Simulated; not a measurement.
Harmonic frequencies (cm⁻¹) at PBE0-D4/def2-TZVP from the program: 142, 146, 160, 168, 184, 211, 293, 402, 447, 589, 599, 641, 700, 742, 763, 788, 804, 849, 874, 914, 1111, 1271, 1277, 1439, 1442, 1449, 1453, 2551, 2643, 2712, 3046, 3047, 3124, 3126, 3145, 3148.

Each molecule was computed in one conformer, which needn't be the lowest.

Task: Which molecule is it?
A. `B[Si](C)(C)S`
B. `CBS[SiH2]C`
C. `BC[SiH2]SC`
D. `CB[SiH2]SC`

Result: A.

Wall times of runs on species here: PBE0-D4/def2-TZVP vibrational analysis (4 runs), 3.3 to 4.5 min each. They ran on 4 threads of Arm Neoverse V1 or Intel Xeon Platinum 8488C (where recorded). Some shared hosts; development build.
